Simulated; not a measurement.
Reactions of C3H9NSi, SMILES `CCC(=N)[SiH3]`.

Calculated with an electronic-structure code (gas phase, PBE0-D4/def2-TZVP geometries, no zero-point term in ΔE). CBS: MP2 limit from def2 TZ/QZ plus the TZ coupled-cluster correction, frozen cores. This one scheme is used for every species. def2 core potentials past Kr. For In outer-core shells are correlated without core-valence functions, which leaves a few kJ/mol of doubt a bond. Scalar relativity is left out up to krypton. One conformer a species, not always the lowest.

```
                                                                      reaction  HF/CBS(def2) (kJ/mol)  CCSD/CBS(def2) (kJ/mol)
                                   `CCC(=N)[SiH3]` + H₂ → `CC(=N)[SiH3]` + CH₄                    -91                      -75
                                     `CCC(=N)[SiH3]` + H₂ → `N=C[SiH3]` + `CC`                    -68                      -44
          `CCC(=N)[SiH3]` + `O=C=N[SiH2]F` → `C[SiH](F)N=C=O` + `CC(=N)[SiH3]`                    -57                      -60
`CCC(=N)[SiH3]` + `[CH3][In]([OH])[Cl]` → `CC[O][In]([CH3])[Cl]` + `N=C[SiH3]`                     47                       57
          `CCC(=N)[SiH3]` + `[NH2][Zn][SH]` → `C[S][Zn][NH2]` + `CC(=N)[SiH3]`                     24                       24
                               `CCC(=N)[SiH3]` + `C#N` → `CCC#N` + `N=C[SiH3]`                    -32                      -15
```

Task: Give the CCSD(T)/CBS values in the same order. (Best estimate.)

Result: Computed: -71, -37, -61, 58, 23, -12 kJ/mol.

Largest T1 diagnostic: 0.015, for `O=C=N[SiH2]F`.

Wall-clock times of runs on species here (2 to 14 atoms): PBE0-D4/def2-TZVP relaxation (14 runs), 0.15 to 67 s each on 2 to 4 threads, plus one NVIDIA H100 GPU for one of the runs; PBE0-D4/def2-TZVP vibrational analysis (13 runs), 0.15 s to 4.3 min each on 2 to 4 threads. They ran on various AMD EPYC and Arm Neoverse processors (where recorded). Some hosts and some GPUs were shared, so the times are rough. The program was a development build.
